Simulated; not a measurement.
Values are calculated unless marked as measured or tabulated.
Lr43+, 60 electrons, occupied as [Kr] 4d10 4f14.

Code: a radial shooting solver on a logarithmic mesh with Libxc functionals. Model: scalar-relativistic Kohn-Sham, PBE, spin-polarised, spherical densities, finite nucleus; Fermi nuclear charge, rms radius 5.95 fm (estimated from 0.836 A^(1/3) + 0.57 fm).

Energy parts (hartree):
part                       energy
total                 -36483.5180
kinetic                45554.8539
electron-nucleus      -91018.2227
Hartree                 9497.0928
exchange-correlation    -517.2421

Orbitals (lengths in bohr, moments of r in powers of bohr; r(90%) holds 90 % of the orbital's charge):
| orbital | occ. | eigenvalue (hartree) | r(90%) | <r^2> | <1/r> | <r> |
|---|---|---|---|---|---|---|
| 1s | 2 | -5710.031 | 0.0215 | 0.0001868 | 153.0 | 0.01143 |
| 2s | 2 | -1164.557 | 0.0753 | 0.002745 | 36.16 | 0.04788 |
| 2p | 6 | -934.7564 | 0.0760 | 0.002637 | 28.00 | 0.04631 |
| 3s | 2 | -346.2755 | 0.182 | 0.01760 | 13.17 | 0.1238 |
| 3p | 6 | -283.9230 | 0.196 | 0.01987 | 10.93 | 0.1307 |
| 3d | 10 | -239.3286 | 0.185 | 0.01670 | 9.987 | 0.1196 |
| 4s | 2 | -133.2955 | 0.374 | 0.07774 | 5.848 | 0.2626 |
| 4p | 6 | -112.6493 | 0.411 | 0.09284 | 4.992 | 0.2862 |
| 4d | 10 | -95.42308 | 0.429 | 0.09801 | 4.528 | 0.2925 |
| 4f | 14 | -78.69483 | 0.418 | 0.08753 | 4.215 | 0.2764 |

The highest occupied level is 4f at -2141.4 eV. Summed over all electrons, <r^2> = 3.261 bohr^2, which gives a Langevin (diamagnetic) susceptibility term of -2.58 x 10^-6 cm^3/mol. For comparison, the ionisation energy in NIST's Atomic Spectra Database is 2010 eV (theoretical). In exact Kohn-Sham theory the highest level is minus the ionisation energy, but local and semilocal functionals leave it too shallow, through self-interaction and a potential that decays too fast; potentials with the right tail come closer. The electron density at the nucleus is 1.777e+07 e/bohr^3 (large components only).

Beside tabulated values, note that scalar-relativistic runs lack spin-orbit coupling.

Run time: the run behind this took 0.23 s of wall time on one thread (processor not recorded).
